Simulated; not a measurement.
Computed with an electronic-structure code on PBE0-D4/def2-TZVP structures; ΔE is electronic, products minus reactants. CBS: MP2 limit from def2 TZ/QZ plus the TZ coupled-cluster correction, frozen cores. This one scheme is used for every species. DFT in def2-TZVPP. Each species was taken in one conformer, which may not be the lowest.

Reaction (cleavage of the Si–Si bond): `[SiH3]B1C[SiH]1[SiH3]` + `CB(N)O` → `CB(N)O[SiH3]` + `[SiH3]B1C[SiH2]1`

`[SiH3]B1C[SiH]1[SiH3]`:

Cartesian coordinates in Å:
```
Si 1.306 2.125 1.522
B 0.169 0.736 0.673
C -1.109 0.693 -0.090
Si 0.370 -0.545 -0.742
Si -0.696 -2.587 -1.034
H 0.632 3.446 1.681
H 1.693 1.643 2.878
H 2.559 2.330 0.743
H -1.609 1.590 -0.454
H -1.800 -0.154 -0.066
H 1.282 -0.177 -1.863
H -1.350 -2.684 -2.367
H -1.730 -2.715 0.027
H 0.282 -3.700 -0.907
```

`CB(N)O`:

```xyz
10

C    -1.161   -0.050    0.314
B     0.347   -0.149   -0.145
N     1.226    0.941   -0.054
O     0.871   -1.317   -0.658
H    -1.378   -0.779    1.102
H    -1.434    0.936    0.697
H    -1.838   -0.277   -0.517
H     2.187    0.881   -0.345
H     0.954    1.837    0.302
H     0.227   -2.024   -0.696
```

`CB(N)O[SiH3]`:

```xyz
13

C     0.899   -0.986    0.693
B    -0.352   -0.638   -0.201
N    -1.195   -1.630   -0.720
O    -0.670    0.670   -0.511
Si    0.022    2.105   -0.128
H     0.823   -0.504    1.673
H     1.031   -2.057    0.861
H     1.820   -0.607    0.236
H    -1.993   -1.409   -1.291
H    -1.056   -2.610   -0.556
H     1.418    2.179   -0.637
H    -0.789    3.173   -0.763
H     0.044    2.314    1.345
```

`[SiH3]B1C[SiH2]1`:

Z-matrix (Å, degrees):
```
Si
B 1 1.987
H 1 1.490 2 110.4
H 1 1.491 2 113.8 3 121.8
H 1 1.490 2 108.9 3 -117.8
C 2 1.486 1 135.0 3 -104.1
Si 2 1.905 1 136.3 3 11.3
H 6 1.095 2 124.8 1 -157.9
H 6 1.089 2 122.9 1 5.6
H 7 1.480 2 126.7 1 156.0
H 7 1.486 2 122.3 1 -29.2
```

```json
{"level": "ωB97X-V", "ΔE (kJ/mol)": "-76.6"}
{"level": "HF/CBS(def2)", "ΔE (kJ/mol)": "-104.6"}
```

Q: What does CCSD(T)/CBS give? (Best estimate.)

A: The calculation gave: -77.1 kJ/mol. The listed levels differ from it by 0.5, -27.5 kJ/mol.

Largest T1 diagnostic among the species: 0.015.

In def2-TZVPP, CCSD(T) changes the Hartree–Fock value by +25.3 kJ/mol (the triples alone add +4.0 kJ/mol) and MP2 changes it by +19.9 kJ/mol. From PBE to PBE0 (25 % exact exchange), in def2-TZVPP and without D4, ΔE moves by −7.5 kJ/mol.

CCSD(T)/CBS has its own doubt, a few kJ/mol and more with outer-core shells, so smaller differences from it don't rank the levels.

Wall-clock times of runs on species here (10 to 14 atoms): PBE0-D4/def2-TZVPP single point (4 runs), 2.5 to 4.1 s each on 2 to 4 threads; wB97X-V/def2-TZVPP single point (4 runs), 7 to 11 s each on 2 to 4 threads; PBE0-D4/def2-TZVP relaxation (4 runs), 38 to 94 s each on 2 to 4 threads; PBE0-D4/def2-TZVP vibrational analysis (3 runs), 2.7 to 2.8 min each on 2 to 4 threads; CCSD(T)/def2-TZVPP single point (4 runs), 37 s to 13 min each on 2 to 4 threads, plus one NVIDIA H100 GPU for one of the runs. The processor was Arm Neoverse V2 (where recorded). Some hosts and some GPUs were shared with other jobs. The program was a development build.
